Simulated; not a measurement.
Stepwise reaction of `COB(S)OC` with ammonia, as a gas-phase model of exchange steps in deposition or etching. ΔE in kJ/mol.

Computed with an electronic-structure code on PBE0-D4/def2-TZVP structures; ΔE is electronic, products minus reactants. CCSD(T)/CBS adds triple-zeta CCSD(T) − MP2 to the extrapolated MP2 energy (def2 sets, frozen cores). This one scheme is used for every species. Functionals use def2-TZVPP. B3LYP here is the variant with VWN-RPA as its local correlation; programs differ in this. One conformer a species, not always the lowest.

```tsv
step	reaction	PBE-D4	B3LYP-D4	ωB97M-V	CCSD(T)/CBS
2	`COB(N)S` + NH₃ → `NB(N)S` + CH₃OH	29.8	31.7	30.6	31.2
```

(1) Give the row of step 1, `COB(S)OC` + NH₃ → `COB(N)S` + CH₃OH. (An estimate is asked.)

(2) By hand: ΔE of the 2 steps together at CCSD(T)/CBS.

## Answers

(1) The calculation gave: 
```json
{"step": "1", "reaction": "`COB(S)OC` + NH₃ → `COB(N)S` + CH₃OH", "PBE-D4": "30.7", "B3LYP-D4": "34.7", "ωB97M-V": "34.9", "CCSD(T)/CBS": "36.1"}
```

(2) (36.1) + (31.2) = 67.3 kJ/mol, or 33.6 kJ/mol a step.

In ΔE the steps differ by no more than 4.9 kJ/mol. All are uphill at CCSD(T)/CBS. PBE-D4 differs from CCSD(T)/CBS by -5.4 to -1.4 kJ/mol a step. Isolated molecules leave out the surface, adducts and barriers. Largest T1 diagnostic: 0.012.

Wall-clock times of runs on species here (4 to 13 atoms): PBE0-D4/def2-TZVPP single point (5 runs), 0.46 to 3.2 s each on 2 to 4 threads, plus one NVIDIA H100 GPU for one of the runs; PBE0-D4/def2-TZVP vibrational analysis (4 runs), 7.5 s to 2.3 min each on 2 to 4 threads. They ran on AMD EPYC 7R13 or Arm Neoverse V1 (where recorded). Some hosts and some GPUs were shared, and the program was a development build.
